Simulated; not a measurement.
Someone proposes this structure and relaxes it. Mo(O)2Cl2, multiplicity 1.

```xyz
5

Mo     0.1520    -0.0341     0.0593
O      1.2943    -0.6001    -0.9761
O      0.5939     0.2147     1.5861
Cl    -0.5911     1.8440    -0.7042
Cl    -1.4492    -1.4245     0.0348
```
Charge 0, spin multiplicity 1.

The numbers are results of PBE0/def2-TZVP with def2 ECPs, unrestricted, not measurements.

After 6 energy evaluations the energy has fallen by 13.0 kcal/mol and the intended bonds are there, in a shape that is tetrahedral. The end point (C2v): minimum.

Final geometry:
```xyz
5

Mo     0.0988    -0.0193     0.0324
O      1.3586    -0.5766    -0.8995
O      0.6935     0.1756     1.5734
Cl    -0.6008     1.9597    -0.7577
Cl    -1.5502    -1.5394     0.0513
```

No other multiplicity that converged ends lower. At the end point <S²> = 0.00. Spin–orbit coupling is left out, which matters for heavy atoms. Bonds are judged by distance (1.2 times the sum of covalent radii, 1.32 for bridging hydrogen, 1.5 where pieces are held stiffly; atoms across a flat four-ring of two O, N, S or halogen bridges, and doubly bridged s-block atoms, are not joined).
